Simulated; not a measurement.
Cost and result up the ladder for Si4C3 (7 atoms). Charge 0, multiplicity 1. Geometry: r2SCAN-D4/def2-SVP.

Cartesian coordinates in Å:
```
Si -0.756 0.654 -0.598
Si 0.809 -2.399 2.643
Si 0.963 -2.092 0.214
Si -0.880 3.225 -2.769
C 0.275 -1.041 1.669
C -0.615 1.954 -1.685
C 0.203 -0.301 0.526
```

The program on 4 threads of Arm Neoverse V1 on a shared host. Times are rough, and most runs start from the orbitals of an earlier one. No level here is sound enough to serve as a yardstick. Binding counts from free atoms at the same level (Si triplet, C triplet; other spins of the atoms weren't run), without zero-point energy or a counterpoise term.

Correlated methods freeze 23 core orbitals. Another isomer (singlet) lies 1.90 eV lower at PBE0-D4/def2-TZVP; other spin states weren't run for this one.

Correlated methods converge slowly with the basis.

| level | functions | wall time | binding energy per atom (eV) | remarks |
| --- | --- | --- | --- | --- |
| BLYP-D4/def2-TZVP | 241 | 2.8 s | 4.27 | restricted SCF unstable in HF |
| PBE-D4/def2-TZVP (with forces) | 241 | 3.2 s | 4.47 | restricted SCF unstable in HF |
| PBE0-D4/def2-TZVP | 241 | 5.5 s | 4.25 | restricted SCF unstable in HF |
| r2SCAN-D4/def2-TZVP | 241 | 6 s | 4.26 | restricted SCF unstable in HF |
| ωB97M-V/def2-TZVP | 241 | 14 s | 4.17 | restricted SCF unstable in HF |
| CCSD(T)/def2-TZVPP | 261 | 9.6 min | 3.99 | large T1 (0.022), restricted SCF unstable |
